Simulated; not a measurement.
Values are calculated unless marked as measured or tabulated.
Ac71+, 18 electrons, occupied as [Ar].

Level of theory: scalar-relativistic Kohn-Sham, BLYP, spin-polarised, spherical densities, finite nucleus; Fermi nuclear charge, rms radius 5.6697 fm (a radial shooting solver on a logarithmic mesh with Libxc functionals).

Energy parts (eV):
total: -536017.29
kinetic: 644107.90
electron-nucleus: -1224838.30
Hartree: 50882.26
exchange-correlation: -6169.14

Orbitals (lengths in bohr, moments of r in powers of bohr; <r^-3> diverges for s and p1/2; r(max) is where P^2 peaks):
1s: occ. 2; eigenvalue (eV) -112996.6; <r> 0.01433; r(max) 0.008617
2s: occ. 2; eigenvalue (eV) -25598.65; <r> 0.05975; r(max) 0.05063
2p: occ. 6; eigenvalue (eV) -22465.45; <r> 0.05506; <r^-3> 42000; r(max) 0.04282
3s: occ. 2; eigenvalue (eV) -10047.06; <r> 0.1465; r(max) 0.1384
3p: occ. 6; eigenvalue (eV) -9144.528; <r> 0.1473; <r^-3> 11730; r(max) 0.1387

The highest occupied level is 3p at -9144.5 eV. Summed over all electrons, <r^2> = 0.2310 bohr^2, which gives a Langevin (diamagnetic) susceptibility term of -0.183 x 10^-6 cm^3/mol.

Run time: the calculation behind this took 0.1 s (wall time) on one thread (processor not recorded).
